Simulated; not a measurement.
Co(NCS)2(py)2 (C₁₂H₁₀CoN₄S₂), relaxed as a quartet with UKS PBE-D4/def2-SVP, starting from the GFN2-xTB geometry. Force threshold 0.03 eV/Å.

Start:

```xyz
29

Co   -0.2872   -0.4800   -0.7703
N    -1.5810    0.5130   -1.6634
C    -1.7531    1.4948   -2.2991
S    -2.0443    2.8250   -3.1012
N     0.3979   -2.0856   -1.3254
C     0.5464   -3.2556   -1.3994
S     0.8031   -4.8097   -1.4942
N    -0.8556   -0.8712    1.1424
C    -2.1042   -1.3334    1.2793
C    -2.4634   -2.2488    2.2515
C    -1.4965   -2.7108    3.1317
C    -0.2065   -2.2168    3.0083
C     0.0686   -1.3030    2.0082
H    -2.8367   -0.9400    0.5860
H    -3.4832   -2.5931    2.3151
H    -1.7428   -3.4310    3.8969
H     0.5778   -2.5359    3.6762
H     1.0630   -0.8914    1.8927
N     1.0900    1.0269   -0.6485
C     1.8976    1.1151   -1.7120
C     2.3336    2.3225   -2.2258
C     1.9272    3.4993   -1.6156
C     1.1191    3.4118   -0.4924
C     0.7285    2.1641   -0.0444
H     2.2053    0.1774   -2.1574
H     2.9748    2.3372   -3.0926
H     2.2348    4.4584   -2.0020
H     0.7876    4.2979    0.0252
H     0.0994    2.0627    0.8304
```

```tsv
step	energy (eV)	largest force component (eV/Å)	SCF passes
1	-77804.8474	1.977	53
2	-77805.1678	0.465	33
3	-77805.2326	0.488	32
4	-77805.2671	0.310	32
5	-77805.3026	0.165	31
6	-77805.3300	0.112	32
7	-77805.3503	0.131	33
8	-77805.3657	0.215	34
9	-77805.3784	0.208	34
10	-77805.3938	0.156	31
11	-77805.4113	0.135	33
12	-77805.4208	0.213	33
13	-77805.4280	0.206	33
14	-77805.4386	0.225	33
15	-77805.4475	0.241	33
16	-77805.4545	0.307	32
17	-77805.4581	0.381	32
18	-77805.4613	0.394	32
19	-77805.4642	0.369	33
20	-77805.4666	0.335	32
21	-77805.4683	0.277	32
22	-77805.4699	0.146	32
23	-77805.4707	0.073	32
24	-77805.4711	0.111	32
25	-77805.4713	0.065	32
26	-77805.4715	0.018	28
27	-77805.4717	0.030	32
28	-77805.4719	0.021	32
```

Force components are those of the run's own axes.

End:

```xyz
29

Co   -0.496   -0.545   -1.114
N    -2.141    0.208   -1.629
C    -3.203    0.626   -2.018
S    -4.620    1.204   -2.509
N     0.601   -1.899   -1.818
C     1.258   -2.778   -2.317
S     2.159   -3.946   -2.957
N    -0.836   -1.157    0.784
C    -1.895   -0.681    1.480
C    -2.178   -1.101    2.784
C    -1.340   -2.048    3.391
C    -0.248   -2.545    2.662
C    -0.031   -2.077    1.363
H    -2.529    0.047    0.949
H    -3.052   -0.688    3.309
H    -1.539   -2.399    4.414
H     0.432   -3.296    3.090
H     0.800   -2.446    0.740
N     0.739    1.053   -1.008
C     2.081    0.890   -1.070
C     2.966    1.972   -1.026
C     2.447    3.271   -0.916
C     1.055    3.437   -0.861
C     0.235    2.305   -0.911
H     2.433   -0.149   -1.173
H     4.049    1.790   -1.084
H     3.118    4.142   -0.882
H     0.599    4.435   -0.785
H    -0.864    2.378   -0.889
```

By distances, no bond broke or formed. The bond that changes most is Co1–N5, from 1.83 to 1.88 Å (atoms count from 1).

The force fell under the threshold at step 26, but the optimiser went on. No frequencies were taken in this run, so the end may be a saddle point.

It took 3.4 min on 2 threads of AMD EPYC 7R13 on a shared host and a share (18 GiB) of an NVIDIA H100 80GB HBM3.
